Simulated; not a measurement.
Which isomer of ClFGaH3Si gives these data?

These gas-phase data were calculated for one isomer of ClFGaH3Si at r2SCAN-D4/def2-SVP (harmonic, unscaled wavenumbers; equilibrium rotational constants with average atomic masses):

| Property | Result |
| --- | --- |
| rotational constants | 7.395, 1.2, 1.045 GHz |
| all wavenumbers above 1500 cm⁻¹ | 2226, 2215, 1995 |

Candidates:

(1) `F[SiH2][GaH][Cl]`, a singlet
(2) `F[Si@H](Cl)[GaH2]`, a singlet

Q: Assign the data to one candidate and say why.

A: Candidate (1). 2 modes lie between 2000 and 2380 cm⁻¹, one for each Si–H bond, while (2) has 1.

The same quantities for all candidates:

```
     rotational constants (GHz)  wavenumbers above 1500 cm⁻¹  E above the lowest, r2SCAN-D4/def2-SVP (kcal/mol)
(1)           7.395, 1.2, 1.045             2226, 2215, 1995                                                0.0
(2)         3.647, 1.495, 1.145             2231, 1989, 1974                                                8.5
```

Harmonic stretches to hydrogen usually lie a few per cent above observed fundamentals. Each candidate is one conformer. Programs: an electronic-structure code.

Time and hardware: 4 timed runs behind this (inputs of 7 atoms) needed 7.5 to 90 s of wall time each, on one thread of Intel Xeon 6975P-C (Granite Rapids). Launch command: `dft run input.yaml --threads 1 --pin off --max-ram 2610MiB --events-out events.jsonl --progress --plain --runs-dir runs`. The hosts were shared, so the times are rough. The program was a development build.
